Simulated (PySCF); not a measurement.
H9PSi3, charge -1, doublet, at a GFN2-xTB geometry (a state made from the parent by changing its charge; the spin is typed, not shown lowest); B3LYP/6-31G, IEF-PCM(water) (PySCF).

Starting point, a job that works:

Here is a job for PySCF.
```python
from pyscf import gto, scf, dft, solvent

mol = gto.Mole()
mol.atom = '''
    Si   -0.65263975    1.68133783   -0.86869929
    P     0.38627213   -0.22878374   -0.73378205
    Si    1.57182964    0.02483250    1.49584950
    Si   -1.23673713   -1.51044360   -0.04996071
    H     0.06187566    2.54145803   -1.82127057
    H    -0.78275401    2.46138876    0.37909243
    H    -2.02797416    1.54481592   -1.37623539
    H     2.72306789    0.75657688    0.93916128
    H     1.94377504   -1.40168390    1.54872576
    H     1.69309529    0.38354969    2.95215634
    H    -0.94118413   -2.89484361   -0.44188219
    H    -2.53190966   -1.16781196   -0.65880013
    H    -1.48641234   -1.53186793    1.40513036
'''
mol.basis = '6-31g'
mol.charge = -1
mol.spin = 1
mol.verbose = 4
mol.build()

mf = dft.UKS(mol)
mf.xc = 'b3lyp'
mf = mf.PCM()
mf.with_solvent.method = 'IEF-PCM'
mf.with_solvent.eps = 78.3553
mf.kernel()
```

It converges to -1215.18290 Eh.

Edit:
```diff
 mf.with_solvent.method = 'IEF-PCM'
-mf.with_solvent.eps = 78.3553
+mf.with_solvent.eps = 'water'
 mf.kernel()
```

Problem. What happens when this is run?

Solution. Eps was given the solvent's name. The program stops before any SCF cycle: `TypeError: unsupported operand type(s) for -: 'str' and 'float'`.

Edit:
```diff
 mf = mf.PCM()
-mf.with_solvent.method = 'IEF-PCM'
+mf.with_solvent.method = 'IEFPCM-SMD'
 mf.with_solvent.eps = 78.3553
```

Problem. What happens when this is run?

Solution. The model's name is misspelt. The program stops before any SCF cycle: `RuntimeError: Unknown implicit solvent model: IEFPCM-SMD`.

Edit:
```diff
 mf.xc = 'b3lyp'
-mf = mf.PCM()
-mf.with_solvent.method = 'IEF-PCM'
-mf.with_solvent.eps = 78.3553
+mf.PCM()
 mf.kernel()
```

Problem. What happens when this is run?

Solution. mf.PCM() returns a new object, which wasn't kept. The run ends without an error, but with the wrong result: -1215.10975 Eh against -1215.18290 Eh for the correct input (45.90 kcal/mol).
